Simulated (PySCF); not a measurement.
C3H5FSi, SMILES C(=C=C[SiH3])F. Atoms are numbered in the order given.

```xyz
10

F      2.6602     0.1393    -0.6516
C      1.6232     0.8989    -0.2886
C      0.5737     0.4289     0.3412
C     -0.5128    -0.0095     0.9270
Si    -2.0018    -0.6236    -0.0430
H      1.7371     1.9531    -0.5596
H     -0.5492    -0.0242     2.0270
H     -3.2072     0.1831     0.3195
H     -2.2785    -2.0510     0.3030
H     -1.7231    -0.4951    -1.5014
```
Charge 0, spin multiplicity 1.

Geometry optimised at PBE0-D3(BJ)/def2-SVP. The structure was generated by enumeration, and PubChem lists no compound with its InChIKey, so it may never have been made.

Method: PySCF with PBE/def2-TZVP.

ESP charges are fitted to the potential on shells at 1.4 to 2.0 van der Waals radii. Atomic charges (e):

```
atom    IAO  ESP fit  meta-Löwdin  Mulliken  Löwdin
----  -----  -------  -----------  --------  ------
F1    -0.25    -0.09        -0.24     -0.15     [?]
C2     0.07    -0.10         0.09     -0.02   -0.32
C3    -0.02    -0.02        -0.02      0.00   -0.10
C4    -0.43    -0.20        -0.34     -0.21     [?]
Si5    0.59     0.25         0.45      0.17     [?]
H6     0.17     0.16         0.14      0.12    0.14
H7     0.18     0.15         0.15      0.14    0.16
H8    -0.11    -0.07        -0.08     -0.02     [?]
H9    -0.10    -0.05        -0.07     -0.02     [?]
H10   -0.10    -0.04        -0.07     -0.01     [?]
```

Question: Fill in the missing entries. (The exact figures need the calculation; the answer reports its results.)

Answer: 
- F1, Löwdin: 0.19
- C4, Löwdin: -0.27
- Si5, Löwdin: 0.27
- H8, Löwdin: -0.03
- H9, Löwdin: -0.03
- H10, Löwdin: -0.02

Computed Mayer and Wiberg (Löwdin basis) orders of the bonds:
| bond | Mayer | Wiberg |
|---|---|---|
| F1–C2 | 1.13 | 1.78 |
| C2–C3 | 1.81 | 2.05 |
| C3–C4 | 1.92 | 2.10 |
| C4–Si5 | 0.96 | 1.14 |
| C2–H6 | 0.99 | 0.85 |
| C4–H7 | 0.90 | 0.81 |
| Si5–H8 | 0.94 | 0.95 |
| Si5–H9 | 0.94 | 0.95 |
| Si5–H10 | 0.95 | 0.95 |
